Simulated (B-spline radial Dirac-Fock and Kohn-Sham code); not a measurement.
X-ray scattering factor of Po⁵¹⁺

System: Po⁵¹⁺, [Ar] 3d10 4s2 4p3.

Calculated with a radial atomic solver, using Dirac-Fock densities. f₀ is the Fourier transform of the spherical electron density, S the Waller-Hartree incoherent function, and s = sin θ/λ. The electron scattering factor follows from the Mott-Bethe formula f_e = 0.023934 Å⁻¹·(Z − f₀)/s².

```csv
s (Å⁻¹),f₀,S,f_e (Å)
0,33.000,0.000,–
0.04,32.986,0.015,763.107
0.05,32.978,0.023,488.465
0.07,32.957,0.045,249.320
0.09,32.929,0.075,150.906
0.11,32.894,0.111,101.089
0.14,32.828,0.180,62.487
0.19,32.684,0.328,34.022
0.24,32.499,0.519,21.400
0.31,32.173,0.850,12.908
0.39,31.709,1.312,8.228
0.5,30.929,2.066,5.081
0.65,29.645,3.249,3.079
0.83,27.862,4.784,1.950
1.07,25.283,6.830,1.227
1.37,22.085,9.187,0.790
1.76,18.398,11.853,0.507
2.26,14.635,14.736,0.325
2.9,11.021,17.778,0.208
3.72,7.841,20.931,0.132
4.78,5.692,24.021,0.082
6.14,4.521,26.689,0.050
7.88,3.459,28.809,0.031
```

f₀ starts at the number of electrons, 33, and has fallen to half at s ≈ 2.01 Å⁻¹. The sum of ⟨r²⟩ over the electrons is 1.197 bohr². For an ion f_e diverges as s goes to zero, because of the net charge.
